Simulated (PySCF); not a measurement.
Stepwise substitution at one centre (In SiH3-N(CH3)2). Isolated molecules, 0 K electronic values unless said otherwise. One relaxed conformer stands for each flexible species; it need not be the lowest. Strings in code marks are SMILES.

The T1 excitation (TDA) from two functionals at the same geometries (B3LYP-D3(BJ)/def2-SVP), both in PySCF: PBE-D3(BJ)/def2-TZVP and B3LYP-D3(BJ)/def2-TZVP. B3LYP has the VWN-RPA correlation part, as in Gaussian. Excitations are Tamm–Dancoff values on a coarser integration grid. The basis has no diffuse functions, so Rydberg states are missing or too high.

| species | PBE-D3(BJ)/def2-TZVP (eV) | B3LYP-D3(BJ)/def2-TZVP (eV) |
|---|---|---|
| 0 of 3 SiH3 replaced by N(CH3)2 (`[In]([SiH3])([SiH3])[SiH3]`) | 2.63 | 2.74 |
| 1 of 3 SiH3 replaced by N(CH3)2 (`C[N]([In]([SiH3])[SiH3])C` (C–N–In–Si torsion 1°)) | 2.17 | 2.46 |
| 2 of 3 SiH3 replaced by N(CH3)2 | 2.49 | 2.88 |
| 3 of 3 SiH3 replaced by N(CH3)2 | 2.46 | 2.89 |

Over these rows, drawn at random from the members with no instability flagged (it was tested for open shells, ions and some series alone), PBE minus B3LYP-D3(BJ): mean -0.30 eV, from -0.43 eV to -0.11 eV.
